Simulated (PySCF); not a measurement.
## $^{29}$Si chemical shifts

PySCF 2.14 calculation with GIAO PBE0/pcSseg-1 shieldings and geometry from GFN2-xTB; equivalent nuclei averaged, relativity neglected, one computed conformer, isolated molecule.

Shieldings were converted by a linear fit to measured shifts: $^{29}$Si (scatter 8.9 ppm rms, 25.8 ppm with the 6 outliers that the fit left out vs TMS, solution or neat liquid). A few per cent of atoms miss by over 2 rms, more outside the fitted compound classes.

Give the $^{29}$Si shifts of `C=C[SiH2]N([SiH3])[SiH2]S[SiH3]`, `[SiH3]N([SiH3])[Si@H]1CC[SiH2]S1`, `C[SiH2]S[Si@@H]1NC[Si@@H]1[SiH3]`, `C[SiH2]S[Si@@H]1NC[Si@H]1[SiH3]`, `OCC([SiH3])([SiH3])CCF`, `O=C(Cl)/C([SiH3])=C/C(F)(F)F`, `CN(C)[Si@H]1[SiH2][SiH2]S[SiH2]1`, `C[Si](C)(C)c1ccpcn1`.

Answers


| compound | environment | δ (ppm) |
| --- | --- | --- |
| [CH2:1]=[CH:2][SiH2:3][N:4]([SiH3:5])[SiH2:6][S:7][SiH3:8] | Si6: silicon bonded to N, S, 2 H | -17.7 |
| [CH2:1]=[CH:2][SiH2:3][N:4]([SiH3:5])[SiH2:6][S:7][SiH3:8] | Si3: silicon bonded to C, N, 2 H | -28.3 |
| [CH2:1]=[CH:2][SiH2:3][N:4]([SiH3:5])[SiH2:6][S:7][SiH3:8] | Si5: silicon bonded to N, 3 H | -42.6 |
| [CH2:1]=[CH:2][SiH2:3][N:4]([SiH3:5])[SiH2:6][S:7][SiH3:8] | Si8: silicon bonded to S, 3 H | -53.4 |
| [SiH3:1][N:2]([SiH3:3])[Si@H:4]1[CH2:5][CH2:6][SiH2:7][S:8]1 | Si4: silicon bonded to C, N, S, H, in a 5-membered ring | 9.5 |
| [SiH3:1][N:2]([SiH3:3])[Si@H:4]1[CH2:5][CH2:6][SiH2:7][S:8]1 | Si7: silicon bonded to C, S, 2 H, in a 5-membered ring | -14.5 |
| [SiH3:1][N:2]([SiH3:3])[Si@H:4]1[CH2:5][CH2:6][SiH2:7][S:8]1 | Si1/3: silicon bonded to N, 3 H (×2) | -46.6 |
| [CH3:1][SiH2:2][S:3][Si@@H:4]1[NH:5][CH2:6][Si@@H:7]1[SiH3:8] | Si4: silicon bonded to N, S, Si, H, in a 4-membered ring | -3.1 |
| [CH3:1][SiH2:2][S:3][Si@@H:4]1[NH:5][CH2:6][Si@@H:7]1[SiH3:8] | Si2: silicon bonded to C, S, 2 H | -33.4 |
| [CH3:1][SiH2:2][S:3][Si@@H:4]1[NH:5][CH2:6][Si@@H:7]1[SiH3:8] | Si7: silicon bonded to C, 2 Si, H, in a 4-membered ring | -48.4 |
| [CH3:1][SiH2:2][S:3][Si@@H:4]1[NH:5][CH2:6][Si@@H:7]1[SiH3:8] | Si8: silicon bonded to Si, 3 H | -99.2 |
| [CH3:1][SiH2:2][S:3][Si@@H:4]1[NH:5][CH2:6][Si@H:7]1[SiH3:8] | Si4: silicon bonded to N, S, Si, H, in a 4-membered ring | -4.6 |
| [CH3:1][SiH2:2][S:3][Si@@H:4]1[NH:5][CH2:6][Si@H:7]1[SiH3:8] | Si2: silicon bonded to C, S, 2 H | -33.2 |
| [CH3:1][SiH2:2][S:3][Si@@H:4]1[NH:5][CH2:6][Si@H:7]1[SiH3:8] | Si7: silicon bonded to C, 2 Si, H, in a 4-membered ring | -48.2 |
| [CH3:1][SiH2:2][S:3][Si@@H:4]1[NH:5][CH2:6][Si@H:7]1[SiH3:8] | Si8: silicon bonded to Si, 3 H | -104.0 |
| OCC([SiH3])([SiH3])CCF | silicon bonded to C, 3 H (×2) | -60.9 |
| O=C(Cl)/C([SiH3])=C/C(F)(F)F | silicon bonded to C, 3 H | -66.2 |
| [CH3:1][N:2]([CH3:3])[Si@H:4]1[SiH2:5][SiH2:6][S:7][SiH2:8]1 | Si4: silicon bonded to N, 2 Si, H, in a 5-membered ring | -23.1 |
| [CH3:1][N:2]([CH3:3])[Si@H:4]1[SiH2:5][SiH2:6][S:7][SiH2:8]1 | Si6: silicon bonded to S, Si, 2 H, in a 5-membered ring | -40.7 |
| [CH3:1][N:2]([CH3:3])[Si@H:4]1[SiH2:5][SiH2:6][S:7][SiH2:8]1 | Si8: silicon bonded to S, Si, 2 H, in a 5-membered ring | -50.3 |
| [CH3:1][N:2]([CH3:3])[Si@H:4]1[SiH2:5][SiH2:6][S:7][SiH2:8]1 | Si5: silicon bonded to 2 Si, 2 H, in a 5-membered ring | -126.4 |
| C[Si](C)(C)c1ccpcn1 | silicon bonded to 4 C | -11.8 |

Run times: 8 timed runs behind this (PBE0/pcSseg-1 NMR shielding; inputs of 14 to 22 atoms) needed 72 s to 2 min of wall time each (median 96 s), on one thread of Arm Neoverse N1 (where recorded). Some hosts were shared with other jobs.
